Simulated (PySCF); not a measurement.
# Spinor energies of Po⁴⁰⁺ (polonium, charge +40)

Start: [Kr] 4d8; 4d3/2 filled at m_j = -3/2, -1/2, +1/2, +3/2; 4d5/2 filled at m_j = -1/2, +1/2, +3/2, +5/2. Calculated with PySCF 2.14 in an uncontracted even-tempered set (16 s from 4.8 bohr⁻², ratio 2.8; 14 p from 6.2 bohr⁻², ratio 2.8; 9 d from 6.2 bohr⁻², ratio 2.8; 3 f from 27 bohr⁻², ratio 3): generalised Hartree-Fock with the X2C-1e Hamiltonian and a Gaussian nucleus; one run each with spin-orbit coupling (SO) switched off, then screened by Boettger's factors.

```csv
spinor shell,electrons,"ε, spin-free (eV)","ε, screened SO (eV)",weight of nominal j (screened SO),"rms radius, screened SO (bohr)"
1s1/2,2,-95385.2,-95339.8,1.000,0.0175
2s1/2,2,-18811.9,-18797.2,1.000,0.0707
2p1/2,2,-16328.1,-18112.8,1.000,0.0596
2p3/2,4,-16328.1,-15650.4,1.000,0.0682
3s1/2,2,-5937.9,-5932.8,1.000,0.179
3p1/2,2,-5216.8,-5627.1,1.000,0.171
3p3/2,4,-5216.8,-5056.5,1.000,0.187
3d3/2,4,-4497.8,-4569.1,1.000,0.163
4s1/2,2,-2552.7,-2550.9,1.000,0.370
4p1/2,2,-2285.2,-2416.1,1.000,0.370
4p3/2,4,-2285.2,-2232.7,1.000,0.402
4d3/2,4,-2005.0,-2025.3,0.995,0.387
4d5/2,4,-2005.0,-1989.5,0.997,0.395
```

Task: Where does 3d5/2 lie, and what is the 3d spin-orbit splitting (screened SO)?

Result: At -4446.2 eV, 122.85 eV above 3d3/2.

| quantity | spin-free | screened SO |
| --- | --- | --- |
| E (hartree) | -21198.34572 | -21244.16675 |
| M_J | 4 | 4 |
| ⟨J²⟩ | 20.001 | 20.001 |
| ⟨L²⟩ | 12.001 | 13.241 |
| ⟨S²⟩ | 2.000 | 1.877 |

Each row is a mean over spinors that exchange with the open shell spreads.

Breit and QED terms are absent; they matter most for the inner s and p1/2 levels.

Densities and radii are taken from the X2C orbitals without a picture-change correction, which distorts them close to the nucleus.

Without spin-orbit coupling the j labels of p, d and f shells carry no meaning; the spin-free column gives the mean over the occupied spinors of each nl shell.

Run times: of two timed runs behind this, the shorter needed 7.6 s of wall time and the longer 18 s, on one thread of Arm Neoverse V1. The hosts were shared with other jobs, which can slow a run. Work shared with other runs, such as the integrals, isn't counted.
